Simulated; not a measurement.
Reactions of CH9AlOSi2 (`C[SiH2][AlH][O][SiH3]`).

Computed with an electronic-structure code on PBE0-D4/def2-TZVP structures; ΔE is electronic, products minus reactants. CCSD(T)/CBS is the MP2 limit (def2-TZVPP, def2-QZVPP) plus CCSD(T) − MP2 in def2-TZVPP, frozen cores. This one scheme is used for every species. Functionals use def2-TZVPP. For Br, Ga, Se outer-core shells are correlated without core-valence functions, which leaves a few kJ/mol of doubt a bond. Scalar relativity is left out up to krypton. Each species was taken in one conformer, which may not be the lowest.

| reaction | r2SCAN-D4 (kcal/mol) |
| --- | --- |
| `C[SiH2][AlH][O][SiH3]` + `BSB` → `BS[SiH2]C` + `[BH2][AlH][O][SiH3]` | 11.9 |
| `C[SiH2][AlH][O][SiH3]` + `CC(N)=O` → `CNC(C)=O` + `[SiH3][O][AlH][SiH3]` | 14.0 |
| `C[SiH2][AlH][O][SiH3]` + `PS` → `C[SiH2]SP` + `[AlH2][O][SiH3]` | -14.6 |
| `C[SiH2][AlH][O][SiH3]` + `P[SeH]` → `C[Se]P` + `[SiH3][O][AlH][SiH3]` | 9.3 |
| `C[SiH2][AlH][O][SiH3]` + `CB(N)O` → `CB(N)O[SiH3]` + `C[SiH2][AlH][OH]` | 4.2 |
| `C[SiH2][AlH][O][SiH3]` + `[SiH3]S` → `C[SiH2]S[SiH3]` + `[AlH2][O][SiH3]` | -15.7 |
| `C[SiH2][AlH][O][SiH3]` + `[AlH]1[SiH2][S]1` → `[SiH3][SiH]1[AlH][S]1` + `C[SiH2][AlH][OH]` | 21.2 |
| `C[SiH2][AlH][O][SiH3]` + `O=C[SeH]` → `C[SiH2][Se]C=O` + `[AlH2][O][SiH3]` | -14.6 |
| `C[SiH2][AlH][O][SiH3]` + `[AlH3]` → `C[SiH2][AlH][AlH2]` + `O[SiH3]` | 37.5 |
| `C[SiH2][AlH][O][SiH3]` + `[F][Ga]([Cl])[Br]` → `C[SiH2][Ga]([F])[Cl]` + `[SiH3][O][AlH][Br]` | -21.4 |

(1) Give the CCSD(T)/CBS values in the same order. (Best estimate.)

Largest T1 diagnostic: 0.015, for `[SiH3][SiH]1[AlH][S]1`.

Results:

(1) Computed: 10.9, 13.8, -15.3, 8.8, 4.2, -16.3, 22.6, -15.8, 38.0, -21.8 kcal/mol.

Wall-clock times of runs on species here (4 to 14 atoms): PBE0-D4/def2-TZVPP single point (27 runs), 0.35 to 6.5 s each on 2 to 4 threads; PBE0-D4/def2-TZVP vibrational analysis (23 runs), 6 s to 3.4 min each on 2 to 4 threads, plus one NVIDIA H100 GPU for one of the runs. They ran on various AMD EPYC, Arm Neoverse and Intel Xeon processors (where recorded). Some hosts and some GPUs were shared, so the times are rough. The program was a development build.
